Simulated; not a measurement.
A structure relaxed at PBE-D4/def2-SVP, charge 0, singlet:

```xyz
8

Si   -0.359    0.753    0.112
C     0.428   -0.897   -0.134
H    -0.251   -1.705    0.203
H     1.370   -0.968    0.444
H     0.661   -1.060   -1.205
F     0.613    1.961   -0.358
F    -0.726    1.019    1.668
F    -1.735    0.896   -0.731
```

Question: Give its formula, name or SMILES and point group.

Answer: SiMeF3 (CH3F3Si). Point group C3v (tolerance 0.1 Å).

Question: Summarise the bond lengths by kind (pairs closer than 1.2 times the sum of covalent radii, bridged metal pairs left out).

Answer: 3 × F–Si 1.62 Å; 1 × C–Si 1.84 Å; 3 × C–H 1.11 Å.

Timing: the PBE-D4/def2-SVP relaxation behind this (8 atoms in its input) needed 4 s of wall time on 4 threads of Arm Neoverse V2. The host was shared, and the program was a development build.
